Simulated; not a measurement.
A made-up structure of CH$_{3}$BNS (charge -1), closed shell:

C1  (-0.390, 1.136, 0.364)
N2  (0.506, -1.017, -0.427)
B3  (0.534, 0.352, 0.056)
S4  (0.245, -2.424, 0.598)
H5  (-1.460, 0.874, 0.292)
H6  (-0.176, 2.144, 0.747)
H7  (0.701, -1.065, -1.427)
(Å)

It is relaxed with PBE-D4/def2-SVPD and then PBE0-D4/def2-TZVPD. Atoms count as bonded within 1.22 times the sum of their covalent radii (H–H: 0.88 Å). The end point is not checked to be a true minimum.

(1) Does its bonding change? (A judgement: the text doesn't fix the answer.)

Answers

(1) The calculation gives: No: no bond forms or breaks.

Where it ends: The first stage lowers the energy by 1.93 eV in 10 steps. It ends as CH₃BNS ([CH2][B][NH][S]), total charge -1:
| atom | x (Å) | y (Å) | z (Å) |
| --- | --- | --- | --- |
| C1 | -0.5557 | 1.2942 | 0.3674 |
| N2 | 0.5169 | -1.1231 | -0.3976 |
| B3 | -0.0144 | 0.0463 | 0.0085 |
| S4 | 0.7203 | -2.6334 | 0.4944 |
| H5 | -1.6107 | 1.5254 | 0.2529 |
| H6 | 0.0426 | 2.0796 | 0.8198 |
| H7 | 0.8614 | -1.1888 | -1.3431 |

Labels in which every atom is bracketed show which atoms are joined, not bond orders.

For scale, one of the runs: PBE0-D4/def2-TZVPD relaxation, 184 basis functions, launched by `dft run in.yaml --threads 2 --pin off --events-out ev --progress --plain --max-ram 4352MiB`. The run took about 38 s on 2 CPU threads of an Arm Neoverse V2 (shared host).
